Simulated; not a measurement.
Two structures of C2H8OSi, closed shell, reached by relaxing down either side of one saddle point (PBE0-D4/def2-TZVP). Energies are electronic, without zero-point energy. Program: an electronic-structure code. Basis: def2-TZVPP and def2-QZVPP. Cores are frozen in the correlated methods. Extrapolation: Hartree–Fock as exp(−7.88 √X), correlation as X^−2.97. First:

```tsv
atom	x (Å)	y (Å)	z (Å)
Si1	-0.7309	-0.0310	0.7747
C2	0.8821	-0.8461	1.2312
O3	-1.0023	-0.0343	-0.8489
C4	-0.2080	0.6890	-1.7562
H5	0.7935	0.2533	-1.8522
H6	-1.8780	-0.7621	1.3664
H7	-0.7181	1.3776	1.2711
H8	1.7360	-0.3117	0.8072
H9	0.9146	-1.8800	0.8796
H10	1.0027	-0.8532	2.3184
H11	-0.1023	1.7390	-1.4555
H12	-0.6892	0.6595	-2.7356
```

Second:

```json
{"atom": "Si1", "x (Å)": "-2.0331", "y (Å)": "-0.1665", "z (Å)": "0.8401"}
{"atom": "C2", "x (Å)": "1.8075", "y (Å)": "-0.8927", "z (Å)": "0.4091"}
{"atom": "O3", "x (Å)": "-1.4082", "y (Å)": "0.2337", "z (Å)": "-0.7986"}
{"atom": "C4", "x (Å)": "-0.4353", "y (Å)": "0.8808", "z (Å)": "-1.2131"}
{"atom": "H5", "x (Å)": "0.7407", "y (Å)": "-1.0076", "z (Å)": "0.6211"}
{"atom": "H6", "x (Å)": "-3.4636", "y (Å)": "0.0644", "z (Å)": "0.4314"}
{"atom": "H7", "x (Å)": "-1.6948", "y (Å)": "1.1709", "z (Å)": "1.4729"}
{"atom": "H8", "x (Å)": "2.0011", "y (Å)": "-1.0312", "z (Å)": "-0.6548"}
{"atom": "H9", "x (Å)": "2.3526", "y (Å)": "-1.6507", "z (Å)": "0.9709"}
{"atom": "H10", "x (Å)": "2.1481", "y (Å)": "0.0950", "z (Å)": "0.7205"}
{"atom": "H11", "x (Å)": "0.0939", "y (Å)": "1.5760", "z (Å)": "-0.5583"}
{"atom": "H12", "x (Å)": "-0.1089", "y (Å)": "0.7279", "z (Å)": "-2.2410"}
```

(1) Which bonds change from the first to the second?

(2) Give the saddle point's structure and its height above each. (To be estimated.)

The search had been set up for a ring closure by C–H transfer (forming C2–H5, Si1–C4, breaking Si1–C2, C4–H5); from that guess it ended on this step instead.

The T1 diagnostic stays at or below 0.033. The T1 diagnostic is large here, which may signal multireference character or strong orbital relaxation, so CCSD(T) is less sure. The restricted Hartree–Fock reference is unstable towards an unrestricted one at one or more of these structures. A large double-excitation amplitude points to some diradical character; no triplet was computed.

Answers

(1) C₂H₈OSi (CO[SiH2]C) → CH₄OSi ([CH2][O][SiH2]) + CH₄; bonds formed: C2–H5; bonds broken: Si1–C2, C4–H5.

(2) The calculation gives: 4.431 eV above the first and 0.863 eV above the second (CCSD(T) at an estimated basis limit (MP2 extrapolated from triple and quadruple zeta, plus CCSD(T) − MP2 in triple zeta)).
| atom | x (Å) | y (Å) | z (Å) |
| --- | --- | --- | --- |
| Si1 | -1.3283 | -0.0255 | 0.8691 |
| C2 | 1.2772 | -0.7039 | 0.5209 |
| O3 | -1.3158 | 0.1812 | -0.7763 |
| C4 | -0.2094 | 0.5829 | -1.4052 |
| H5 | 0.6779 | -0.1310 | -0.4518 |
| H6 | -2.7213 | -0.4580 | 1.1834 |
| H7 | -1.0645 | 1.2764 | 1.5595 |
| H8 | 2.2254 | -0.6197 | -0.0210 |
| H9 | 1.0662 | -1.7552 | 0.6887 |
| H10 | 1.3934 | -0.1861 | 1.4692 |
| H11 | 0.1282 | 1.6007 | -1.2030 |
| H12 | -0.1291 | 0.2382 | -2.4335 |

Labels in which every atom is bracketed show which atoms are joined, not bond orders.

For scale, one of the runs: CCSD(T)/def2-TZVPP, 247 basis functions, launched by `dft run in.yaml --threads 4 --pin off --events-out ev --progress --plain --max-ram 9574MiB`. Time: 3.6 min of wall clock on 4 CPU threads of an Intel Xeon; the host was shared. Peak host memory: 5.1 GiB.
